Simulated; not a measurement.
def2 core potentials replace the inner electrons of In.

Species: In7P7H20 nanodot (charge 0, multiplicity 1).

Q: Give a relaxed geometry from PBE-D3(BJ)/def2-SVP.

A: the end point of this relaxation.
Bonded distances (Å): P1–In2 2.553, P1–In3 2.554, P1–In7 2.693, P1–H15 1.434, In2–P4 2.554, In2–P11 2.701, In2–H16 1.737, In3–P5 2.553, In3–P12 2.701, In3–H17 1.737, P4–In6 2.553, P4–In9 2.693, P4–H18 1.434, P5–In6 2.554, P5–In10 2.694, P5–H19 1.434, In6–P14 2.701, In6–H20 1.737, In7–P8 2.608, In7–H21 1.743, In7–H22 1.743, P8–In9 2.608, P8–In10 2.608, P8–H23 1.437, In9–H24 1.743, In9–H25 1.743, In10–H26 1.743, In10–H27 1.743, P11–In13 2.594, P11–H28 1.433, P11–H29 1.433, P12–In13 2.594, P12–H30 1.433, P12–H31 1.433, In13–P14 2.593, In13–H32 1.732, P14–H33 1.433, P14–H34 1.433. Bond angles (°): In2–P1–In3 117.2, In2–P1–In7 110.3, In2–P1–H15 104.6, In3–P1–In7 111.0, In3–P1–H15 104.6, In7–P1–H15 108.4, P1–In2–P4 103.5, P1–In2–P11 105.6, P1–In2–H16 119.4, P4–In2–P11 104.5, P4–In2–H16 119.5, P11–In2–H16 102.6, P1–In3–P5 103.5, P1–In3–P12 104.6, P1–In3–H17 119.5, P5–In3–P12 105.5, P5–In3–H17 119.4, P12–In3–H17 102.5, In2–P4–In6 117.2, In2–P4–In9 111.3, In2–P4–H18 104.6, In6–P4–In9 110.1, In6–P4–H18 104.5, In9–P4–H18 108.5, In3–P5–In6 117.2, In3–P5–In10 110.6, In3–P5–H19 104.6, In6–P5–In10 110.9, In6–P5–H19 104.5, In10–P5–H19 108.5, P4–In6–P5 103.6, P4–In6–P14 105.6, P4–In6–H20 119.4, P5–In6–P14 104.5, P5–In6–H20 119.5, P14–In6–H20 102.5, P1–In7–P8 94.5, P1–In7–H21 103.8, P1–In7–H22 103.5, P8–In7–H21 110.7, P8–In7–H22 110.7, H21–In7–H22 127.6, In7–P8–In9 117.3, In7–P8–In10 117.3, In7–P8–H23 99.8, In9–P8–In10 116.9, In9–P8–H23 99.8, In10–P8–H23 99.8, P4–In9–P8 94.4, P4–In9–H24 103.4, P4–In9–H25 103.9, P8–In9–H24 110.6, P8–In9–H25 110.9, H24–In9–H25 127.6, P5–In10–P8 94.4, P5–In10–H26 103.6, P5–In10–H27 103.6, P8–In10–H26 110.7, P8–In10–H27 110.8, H26–In10–H27 127.6 (the first ones only).
